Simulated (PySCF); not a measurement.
H3GeO3, charge +1, singlet, geometry from GFN2-xTB (a state made from the parent by changing its charge). Base run: LC-WPBE/6-31G, TDDFT run with PySCF.

Here is a job for PySCF.
```python
from pyscf import gto, scf, dft, tdscf

mol = gto.Mole()
mol.atom = '''
    O    -1.218258   -0.867302   -0.653766
    Ge    0.010526    0.001711    0.004776
    O    -0.192886    1.643791    0.165150
    O     1.305253   -0.930138    0.419986
    H    -2.052306   -0.468226   -0.951590
    H     0.419963    2.297765    0.526863
    H     2.142644   -0.655112    0.820925
'''
mol.basis = '6-31g'
mol.charge = 1
mol.spin = 0
mol.verbose = 4
mol.build()

mf = dft.RKS(mol)
mf.xc = 'lc_wpbe'
mf.kernel()
td = mf.TDDFT()
td.nstates = 5
td.kernel()
td.analyze()
```

The base run was repeated with changes; each row names its change, and settings that it needs were set with it.

| change | first excitation (eV) | oscillator strength of the first | second (eV) | core-seconds (rough) | outcome |
|---|---|---|---|---|---|
| base | 6.86 | 0.000 | 6.93 | 200 | converged |
| functional = wb97x | … | 0.000 | … | 200 | converged |
| functional = pbe0 | 6.25 | 0.000 | 6.38 | 80 | converged |
| nstates = 2 | 6.86 | 0.000 | 6.93 | 200 | converged |
| basis = def2-SVP | - | - | - | - | cut at the time limit |

Q: Complete the blanks.

A: 
- functional = wb97x, first excitation (eV): 6.64
- functional = wb97x, second (eV): 6.72

An iterative solver can miss low states, so a row lists the states that it found.
